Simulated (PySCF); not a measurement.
Working out the ionisation energy of Rn

Rn [Rn] (1S) → Rn+ [Xe] 4f14 5d10 6s2 6p5 (2P). Calculation: PySCF 2.14, in aug-cc-pVTZ-PP with one added diffuse shell each of d, f type with ECP60MDF (6s5p5d3f, 67 functions); scalar relativity through the core potential. Frozen: 5s2 5p6 5d10. Energies in hartree (1 hartree = 27.21139 eV):

```csv
part,Rn (lower),Rn+ (upper)
UHF,-287.542782,-287.147050
MP2 opposite-spin,-0.098279,-0.078823
MP2 same-spin,-0.032020,-0.022930
```

**Question.** What does Hartree-Fock give?

**Answer.** (-287.147050) − (-287.542782) = 0.395732 hartree = 10.768 eV.

**Question.** What do MP2 and SCS-MP2 (6/5 opposite-spin, 1/3 same-spin) give?

**Answer.** The opposite-spin parts differ by 0.529 eV and the same-spin parts by 0.247 eV. MP2: 10.768 + (0.529) + (0.247) = 11.544 eV. SCS-MP2: 10.768 + 1.2 × (0.529) + (0.247)/3 = 11.485 eV.

Reference: 10.748 eV (measured; NIST Atomic Spectra Database, ionization energies), between the lowest levels; spin-orbit coupling is absent from the calculation.

What remains against the reference includes basis incompleteness, the frozen core and correlation beyond second order.
